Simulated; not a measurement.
The numbers below are computed, except where a source is named.
Species: the americium ion Am10+. Configuration: [Hg] 5f3 6p2.

Level of theory: non-relativistic Kohn-Sham, LB94 model potential, spin-polarised, spherical densities, point nucleus; open shells are filled with parallel spins first (spin-orbit coupling, left out, can overturn this in heavy ions); relativity is left out, which matters for an element this heavy (a radial shooting solver on a logarithmic mesh with Libxc functionals).

Energy parts (eV):
part                   energy
kinetic             754235.58
electron-nucleus  -1775082.43
Hartree             280120.99
(The LB94 potential has no energy functional, so no total or exchange-correlation energy is given.)

Orbitals (lengths in bohr, moments of r in powers of bohr):
orbital,occ.,eigenvalue (eV),<r^4>
1s up,1,-107786.2,2.870e-07
1s down,1,-107786.1,2.870e-07
2s up,1,-18967.85,0.00004463
2s down,1,-18967.81,0.00004463
2p up,3,-18385.48,0.00002758
2p down,3,-18385.39,0.00002758
3s up,1,-4960.460,0.001418
3s down,1,-4960.095,0.001417
3p up,3,-4671.344,0.001225
3p down,3,-4671.015,0.001224
3d up,5,-4129.011,0.0007757
3d down,5,-4128.812,0.0007755
4s up,1,-1396.357,0.02681
4s down,1,-1396.146,0.02684
4p up,3,-1260.839,0.02734
4p down,3,-1260.615,0.02736
4d up,5,-1007.370,0.02783
4d down,5,-1007.106,0.02786
4f up,7,-655.2652,0.02679
4f down,7,-654.8941,0.02682
5s up,1,-426.7274,0.4411
5s down,1,-426.1140,0.4408
5p up,3,-372.7964,0.5203
5p down,3,-372.1652,0.5198
5d up,5,-277.3678,0.7728
5d down,5,-276.7164,0.7705
5f up,3,-163.6713,1.991
5f down,0,-162.9008,1.954
6s up,1,-175.1032,6.452
6s down,1,-173.7582,6.353
6p up,2,-155.9031,8.319
6p down,0,-154.3686,8.217

The highest occupied level is 6p up at -155.90 eV. The configuration is held as typed, so some empty levels lie below it. Spin moment in Bohr magnetons: 5. The spin density at the nucleus is -2.843 e/bohr^3 (1s -0.315, 2s 0.323, 3s -0.706, 4s 1.888, 5s -1.255, 6s -2.778). For comparison, the ionisation energy in NIST's Atomic Spectra Database is 163 eV (theoretical). In exact Kohn-Sham theory the highest level is minus the ionisation energy; the functional's error, spin-orbit coupling or QED terms that a run lacks, the filling of open shells and the uncertainty of a tabulated value can all part the two.

The calculation behind this took 0.25 s of wall time on one thread (processor not recorded).
